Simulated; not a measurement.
All-electron atom: Es II in [Rn] 5f11 7s1. Method: scalar-relativistic Kohn-Sham, PBEsol, spin-polarised, spherical densities, point nucleus; open shells are filled with parallel spins first (spin-orbit coupling, left out, can overturn this in heavy ions); computed with a radial shooting solver on a logarithmic mesh with Libxc functionals.

Radial electron density D(r) = 4 pi r^2 rho(r):

r (bohr),D(r) (e/bohr),spin D(r)
0.0005966,17.78,0.000414
0.0007001,21.72,0.000502
0.0008216,26.42,0.000606
0.0009565,31.70,0.000721
0.001122,38.22,0.000860
0.001317,45.80,0.00102
0.001546,54.51,0.00119
0.001814,64.35,0.00138
0.002129,75.24,0.00157
0.002478,86.40,0.00175
0.002908,98.69,0.00192
0.003413,111.0,0.00205
0.004005,122.8,0.00212
0.0047,133.1,0.00208
0.005515,141.1,0.00193
0.00642,145.7,0.00165
0.007534,146.9,0.00121
0.008842,144.3,0.000671
0.01038,138.8,0.000100
0.01218,132.3,-0.000367
0.01429,127.8,-0.000563
0.01677,128.4,-0.000328
0.01952,135.9,0.000350
0.02291,151.5,0.00141
0.02688,171.7,0.00245
0.03155,190.0,0.00288
0.03702,199.0,0.00234
0.04344,194.0,0.00132
0.05058,179.0,0.00196
0.05935,162.5,0.00872
0.06965,158.1,0.0287
0.08174,170.4,0.0711
0.09592,188.7,0.147
0.1126,193.2,0.267
0.131,174.9,0.427
0.1538,143.4,0.627
0.1805,124.6,0.801
0.2118,130.6,0.852
0.2485,143.7,0.698
0.2916,137.1,0.371
0.3395,108.0,0.0739
0.3984,73.13,0.0347
0.4675,54.04,0.456
0.5487,50.34,1.30
0.6439,48.74,2.27
0.7556,41.71,3.00
0.8867,31.84,3.20
1.032,23.90,2.88
1.211,17.92,2.19
1.422,13.16,1.43
1.668,8.902,0.845
1.958,5.359,0.546
2.297,2.899,0.462
2.674,1.542,0.458
3.138,0.8186,0.428
3.683,0.4586,0.340
4.322,0.2478,0.217
5.072,0.1157,0.109
5.952,0.04357,0.0422
6.929,0.01340,0.0132
8.131,0.002790,0.00276
9.542,0.0003909,0.000388

D(r) has 4 maxima, at r = 0.00730, 0.0379, 0.107, 0.259 bohr, and minima at 0.0154, 0.0669, 0.186 bohr, inside which lie 1.82, 10.71, 30.16 electrons.

Run time: the calculation behind this took 0.39 s of wall time on one thread (processor not recorded).
